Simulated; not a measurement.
Reaction (redistribution): `NB(N)S` + `COB(S)OC` → 2 `COB(N)S`

Isolated molecules relaxed with PBE0-D4/def2-TZVP; ΔE leaves out vibrations. CCSD(T)/CBS adds triple-zeta CCSD(T) − MP2 to the extrapolated MP2 energy (def2 sets, frozen cores). One conformer a species, not always the lowest.

```csv
species,CCSD/def2-TZVPP energy (Eh)
`NB(N)S`,-534.95870
`COB(S)OC`,-653.12950
`COB(N)S`,-594.04299
```

(1) Work out ΔE.

Largest T1 diagnostic among the species: 0.012.

Results:

(1) ΔE = 2 × (-594.04299) − (-534.95870) − (-653.12950) = 0.00222 Eh = +0.06 eV. CCSD(T)/CBS gives +0.05 eV.

In def2-TZVPP, CCSD(T) changes the Hartree–Fock value by −0.04 eV (the triples alone add −0.01 eV) and MP2 changes it by −0.04 eV.

Wall times of runs on species here: PBE0-D4/def2-TZVP vibrational analysis (2 runs), 2 to 2.3 min each. They ran on 2 to 4 threads of Arm Neoverse V1 (where recorded). Some shared hosts; development build.
